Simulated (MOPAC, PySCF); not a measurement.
C₉H₉B, SMILES `CB1C=Cc2ccccc21`, neutral singlet in the gas phase. 

Cartesian coordinates (Å):
```xyz
19

C      2.8511    -0.5589     0.2002
B      1.5269     0.2506     0.0531
C      1.3409     1.8148     0.0021
C      0.0143     2.0682    -0.0746
C     -0.8036     0.8298    -0.0846
C     -2.1786     0.6952    -0.1539
C     -2.7295    -0.6012    -0.1504
C     -1.9112    -1.7197    -0.0798
C     -0.5120    -1.5687    -0.0100
C      0.0454    -0.3015    -0.0112
H      3.7007    -0.0972    -0.3266
H      3.1158    -0.5328     1.2758
H      2.7725    -1.6187    -0.0833
H      2.0899     2.6101     0.0198
H     -0.4483     3.0601    -0.1254
H     -2.8312     1.5707    -0.2105
H     -3.8140    -0.7255    -0.2049
H     -2.3543    -2.7185    -0.0791
H      0.1254    -2.4569     0.0435
```
Charge 0, multiplicity 1.

All levels are single points at this geometry (PBE0-D3(BJ)/def2-SVP); Pople sets use spherical d functions. Orbital energies aren't observables, and empty levels follow the basis.

ωB97X-D3(BJ)/def2-TZVP in PySCF gives HOMO (eV) = -8.50.

Q: Estimate the HOMO (eV) from each of these levels: PBE-D3(BJ)/def2-TZVP in PySCF; PBE0-D3(BJ)/def2-TZVP in PySCF; B3LYP/3-21G in PySCF; B3LYP/6-311+G** in PySCF; B3LYP/6-31G* in PySCF; BP86/6-31G* in PySCF; M06-2X/6-31G* in PySCF; PBE/6-31G* in PySCF; SVWN5/6-31G* in PySCF; HF/6-31G* in PySCF; AM1 in MOPAC; PM3 in MOPAC.

A: 
```csv
level,HOMO (eV)
PBE-D3(BJ)/def2-TZVP in PySCF,-5.48
PBE0-D3(BJ)/def2-TZVP in PySCF,-6.38
B3LYP/3-21G in PySCF,-5.95
B3LYP/6-311+G** in PySCF,-6.19
B3LYP/6-31G* in PySCF,-5.83
BP86/6-31G* in PySCF,-5.24
M06-2X/6-31G* in PySCF,-7.19
PBE/6-31G* in PySCF,-5.16
SVWN5/6-31G* in PySCF,-5.32
HF/6-31G* in PySCF,-7.91
AM1 in MOPAC,-8.88
PM3 in MOPAC,-9.07
```
